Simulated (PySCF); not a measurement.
Spin states and ions at one geometry of [Th(C7H7)Cl2]−

PySCF 2.14.0, RKS r2SCAN, Th Stuttgart RSC 1997 with ECP60, C def2-SVP, H def2-SVP, Cl def2-SVP; non-relativistic Hamiltonian with scalar-relativistic core potentials where named; density fitting; no spin-orbit coupling; singlets restricted, open shells unrestricted. The geometry is relaxed for charge -1, singlet, vacuum:

```xyz
17

Th    0.0007    0.0000   -0.0862
C     1.6432    0.0000    1.9706
C     1.0325    1.2885    1.9106
C    -0.3710    1.6143    1.8806
C    -1.4835    0.7123    1.9519
C    -1.4835   -0.7123    1.9519
C    -0.3710   -1.6143    1.8806
C     1.0325   -1.2885    1.9106
H     2.7333    0.0000    1.8565
H     1.7183    2.1386    1.8243
H    -0.6162    2.6800    1.8210
H    -2.4690    1.1792    1.8431
H    -2.4690   -1.1792    1.8431
H    -0.6162   -2.6800    1.8210
H     1.7183   -2.1386    1.8243
Cl    2.0036    0.0000   -1.9377
Cl   -2.0029    0.0000   -1.9368
```

Energies count from the relaxed state; an electron taken off or put on is at rest in vacuum. Charges and spins are Mulliken's.

| state | energy (eV) | spin squared | charge on Th1 (e) | spin on Th1 (e) | dipole about the centre of mass (D) |
| --- | --- | --- | --- | --- | --- |
| charge -1, singlet, vacuum | 0.00 | 0.00 | 0.08 | 0.00 | 0.35 |
| charge 0, doublet, vacuum | 2.64 | 0.76 | 0.24 | 0.25 | 4.85 |

Question: What does the state charge -1, triplet, vacuum give?

Answer: energy (eV) 2.09, spin squared 2.01, charge on Th1 (e) -0.32, spin on Th1 (e) 1.29, dipole about the centre of mass (D) 4.91.

With an electron taken off (doublet) the charges change, summed by element, by Th +0.16 e, C +0.21 e, H +0.48 e, Cl +0.15 e. The vertical ionisation energy is 2.64 eV, against −ε(HOMO) = 0.39 eV of the relaxed state. The level lies 2.3 eV too high, as is usual for semilocal functionals and global hybrids, which keep a self-interaction error.

Open shells may have lower solutions than those found.

No frequency check is given that shows the relaxed geometry to be a minimum.

Time and hardware: 4 timed runs behind this (inputs of 17 atoms) took 60 s to 6.1 min of wall time each, on 4 threads of Arm Neoverse N1. The hosts were shared, so the times are rough.
